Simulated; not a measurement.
The same path of BCl2H4N + FH (10 atoms, charge 0, multiplicity 1) was run twice with different band settings. Lost on the way: B1–H2, H5–N6. Made: H2–H7.

The calculation used UKS PBE-D4/STO-3G.

Relaxed end points:

```xyz
10
Properties=species:S:1:pos:R:3
B -0.673 0.168 -0.694
H 0.146 1.013 -0.962
Cl -0.819 -1.065 -2.078
Cl -2.260 0.953 -0.127
H 0.917 -0.113 0.839
N -0.069 -0.640 0.593
H 1.501 1.198 -0.076
F 1.913 0.753 0.738
H 0.086 -1.660 0.358
H -0.742 -0.605 1.409
```

```xyz
10
Properties=species:S:1:pos:R:3
B -1.282 -0.490 -0.466
H 1.538 2.103 -1.029
Cl -1.013 -1.160 -2.100
Cl -2.488 0.793 -0.161
H 0.972 0.077 0.678
N -0.474 -0.951 0.614
H 1.649 1.633 -0.440
F 1.822 0.619 0.777
H 0.049 -1.857 0.522
H -0.774 -0.767 1.604
```

Common settings: movable images 9; spring 5.0 eV/Å²; start path through a guess of the saddle point; force threshold 0.05 eV/Å; end points relaxed.

| run | climbing image | optimiser | iteration limit |
| --- | --- | --- | --- |
| 1 | yes | quadratic models (default) | 55 |
| 2 | from the first iteration | lbfgs | 60 |

(1) What does each run give, and how far can it be trusted?

Results:

(1) Run 1: converged after 12 iterations, highest image 1.593 eV above the first end. A vibrational analysis at the climbing image gives one clearly imaginary mode, 492i cm⁻¹: a first-order saddle point.
Run 2: converged after 38 iterations, highest image 1.593 eV above the first end. Another band between the same ends (9 images) ends at a top of the same energy, where a vibrational analysis finds 1 clearly imaginary mode.
The orbitals stay closed-shell, which can raise the energy where a bond breaks towards radicals; this wasn't checked here. Limits of this set-up: minimal basis.

Wall time of the runs: PBE-D4/STO-3G relaxation (2 runs, 10 atoms), 42 to 64 s each; PBE-D4/STO-3G vibrational analysis, 99 s; PBE-D4/STO-3G path search (2 runs, 10 atoms), 5.3 to 14 min each. They ran on one thread of Intel Xeon at 2.7 GHz. Launch command: `dft run input.yaml --threads 1 --pin off --max-ram 2048MiB --backend cpu --events-out ev --progress --plain --runs-dir out`. The times give a sense of scale, and aren't a controlled comparison. The hosts were shared with other jobs. The program was a development build.
